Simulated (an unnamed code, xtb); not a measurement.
**Relative energy of two structures of AlFH2PSi+**

Structure I is a singlet given by its coordinates and structure II is a singlet given by its coordinates. Both are isolated ions in the gas phase, relaxed with B3LYP-D3(BJ)/def2-SVP.

I (Å):

| atom | x (Å) | y (Å) | z (Å) |
| --- | --- | --- | --- |
| Al | -3.1566 | -0.5085 | 1.8359 |
| F | -3.3022 | -1.6173 | 3.0227 |
| P | -3.0251 | 1.0471 | 0.2545 |
| Si | -1.4071 | 0.0491 | -0.6910 |
| H | -0.8563 | 0.6841 | -1.9081 |
| H | -0.7496 | -1.2181 | -0.2832 |

Close contacts (Å): Al1–F2 1.63, Al1–P3 2.22, P3–Si4 2.12, Si4–H5 1.48, Si4–H6 1.48.

II (Å):

| atom | x (Å) | y (Å) | z (Å) |
| --- | --- | --- | --- |
| Al | 0.7727 | 0.6310 | -0.4534 |
| F | -0.2101 | 0.5335 | -1.9793 |
| P | -1.1085 | -0.2004 | 0.5376 |
| Si | -1.5144 | -0.8386 | -1.5858 |
| H | -0.9554 | -1.3182 | 1.3967 |
| H | 2.2243 | 1.1787 | -0.5009 |

Close contacts (Å): Al1–F2 1.82, Al1–P3 2.28, Al1–Si4 2.94, F2–Si4 1.93, P3–Si4 2.25, Al1–H6 1.55, P3–H5 1.42.

Energies in hartree; the thermal terms are from B3LYP-D3(BJ)/def2-SVP harmonic frequencies (ideal gas, rigid rotor, one conformer each, 298.15 K, 1 atm) and include the zero-point energy:

|  | I | II |
| --- | --- | --- |
| E, CCSD(T)/def2-TZVP | −972.673764 | −972.663212 |
| zero-point energy | 0.021235 | 0.019886 |
| H(298 K) − E | 0.028332 | 0.026830 |
| G(298 K) − E | −0.009703 | −0.009819 |

Task: Work out ΔE, ΔE₀, ΔH and ΔG for I → II in kJ/mol (1 Eh = 2625.50 kJ/mol) and the equilibrium ratio [II]/[I].

Result: 1. ΔE = −972.663212 − (−972.673764) = +0.010552 Eh = +27.70 kJ/mol.
2. ΔE₀ = ΔE + ΔZPE = +0.010552 + (−0.001349) Eh = +24.16 kJ/mol.
3. ΔH = ΔE + (−0.001502) Eh = +23.76 kJ/mol.
4. ΔG = ΔE + (−0.000116) Eh = +27.40 kJ/mol, so ΔS = (ΔH − ΔG)/T = −12.2 J/(mol K).
5. kT = 0.9442 mEh, so K = [II]/[I] = exp(−ΔG/kT) = exp(−11.05) ≈ 1.6 × 10^−5.

Structure I is favoured at this temperature. An error of 4 kJ/mol in ΔG would change K by a factor of 5. B3LYP-D3(BJ)/def2-SVP found them nearly level. Mirror images and further conformers aren't counted.

Other levels gave ΔE = +0.7 (B3LYP-D3(BJ)/def2-SVP); +24.3 (HF/def2-TZVP); +44.4 (MP2/def2-TZVP) kJ/mol. The correlated steps freeze 16 core orbitals. Programs: unnamed code.

The unnamed code was a development build.
